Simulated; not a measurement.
Reactions of `O=C[SiH2]Cl`.

Computed with an electronic-structure code on PBE0-D4/def2-TZVP structures; ΔE is electronic, products minus reactants. CCSD(T)/CBS adds triple-zeta CCSD(T) − MP2 to the extrapolated MP2 energy (def2 sets, frozen cores). This one scheme is used for every species. Functionals use def2-TZVPP. Scalar relativity is left out up to krypton. Each species was taken in one conformer, which may not be the lowest. Close contacts that the SMILES don't draw, and that count in the energies: S···B 2.10 Å in `BC([SiH3])=S`; S···B 2.17 Å in `BC=S`.

```csv
reaction,CCSD(T)/CBS(def2) (kJ/mol)
`O=C[SiH2]Cl` + `OC[SiH2]O` → `O=CO[SiH2]CO` + `[SiH3]Cl`,?
`O=C[SiH2]Cl` + `[NH2][AlH2]` → `[AlH2][NH][SiH2]Cl` + `C=O`,-90
`O=C[SiH2]Cl` + `BN[SiH3]` → `BN([SiH3])[SiH2]Cl` + `C=O`,-74
`O=C[SiH2]Cl` + `CB(O)[SiH]1CO1` → `Cl[SiH2][SiH]1CO1` + `CB(O)C=O`,-44
`O=C[SiH2]Cl` + `OCO[SiH2]O` → `O[SiH2]O[SiH2]Cl` + `O=CCO`,-195
`O=C[SiH2]Cl` + `[OH][Zn][CH2]Cl` → `O=C[SiH2][Zn][OH]` + `ClCCl`,?
`O=C[SiH2]Cl` + `O[SiH2]F` → `O=CO[SiH2]F` + `[SiH3]Cl`,-35
`O=C[SiH2]Cl` + `BC([SiH3])=S` → `O=C[SiH]([SiH3])Cl` + `BC=S`,10
`O=C[SiH2]Cl` + `F[Si](S)(Cl)Cl` → `F[Si](Cl)(Cl)S[SiH2]Cl` + `C=O`,?
`O=C[SiH2]Cl` + `CN[SiH2]F` → `CN([SiH2]F)[SiH2]Cl` + `C=O`,-87
```

Task: Fill in the missing values. (Best estimate.)

Result: the program gave: `O=C[SiH2]Cl` + `OC[SiH2]O` → `O=CO[SiH2]CO` + `[SiH3]Cl`: -50.1 kJ/mol; `O=C[SiH2]Cl` + `[OH][Zn][CH2]Cl` → `O=C[SiH2][Zn][OH]` + `ClCCl`: +111.0 kJ/mol; `O=C[SiH2]Cl` + `F[Si](S)(Cl)Cl` → `F[Si](Cl)(Cl)S[SiH2]Cl` + `C=O`: -85.4 kJ/mol.

Largest T1 diagnostic: 0.021, for `BC=S`.

Wall-clock times of runs on species here (4 to 13 atoms): PBE0-D4/def2-TZVPP single point (27 runs), 0.35 to 9 s each on 2 to 4 threads, plus one NVIDIA H100 GPU for 2 of the runs; PBE0-D4/def2-TZVP vibrational analysis (19 runs), 4 s to 4.4 min each on 2 to 4 threads. They ran on various AMD EPYC, Arm Neoverse and Intel Xeon processors (where recorded). Some hosts and some GPUs were shared, and the program was a development build.
